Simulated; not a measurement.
Input:

Input:
```yaml
crystal:
  periodic: [false, false, false]
  atoms:
    - {symbol: C, position_ang: [2.02729628, -0.84306265, 0.07359604]}
    - {symbol: C, position_ang: [0.61753875, -0.41031546, 0.47633753]}
    - {symbol: C, position_ang: [-0.48435974, -1.04647323, -0.30991352]}
    - {symbol: C, position_ang: [-1.54932315, -0.06787126, -0.67663895]}
    - {symbol: C, position_ang: [-1.18625632, 1.18701643, 0.14456864]}
    - {symbol: C, position_ang: [0.33706373, 1.09687123, 0.29822087]}
    - {symbol: H, position_ang: [2.21527425, -0.60953064, -0.97680827]}
    - {symbol: H, position_ang: [2.78116835, -0.33152337, 0.67658582]}
    - {symbol: H, position_ang: [2.16398811, -1.91789535, 0.20867591]}
    - {symbol: H, position_ang: [0.49099782, -0.65702357, 1.54465438]}
    - {symbol: H, position_ang: [-0.50662733, -2.09662746, -0.56823645]}
    - {symbol: H, position_ang: [-1.52610016, 0.16011911, -1.75341206]}
    - {symbol: H, position_ang: [-2.56221883, -0.43099802, -0.47375995]}
    - {symbol: H, position_ang: [-1.51544779, 2.11466981, -0.32465132]}
    - {symbol: H, position_ang: [-1.66042754, 1.13051058, 1.12798245]}
    - {symbol: H, position_ang: [0.82389397, 1.44206698, -0.61958538]}
    - {symbol: H, position_ang: [0.72374164, 1.69924144, 1.12153118]}
basis:
  gaussian:
    orbitals: def2-TZVPD
hamiltonian:
  xc: {name: wB97M-V}
magnetization: {spin_polarized: true, initial_magnetization: 1}
output: {forces: true}
```

### Question
What final total energy does it print?

### Answer
-235.15625 Eh (wB97M-V/def2-TZVPD). The basis has 321 functions.
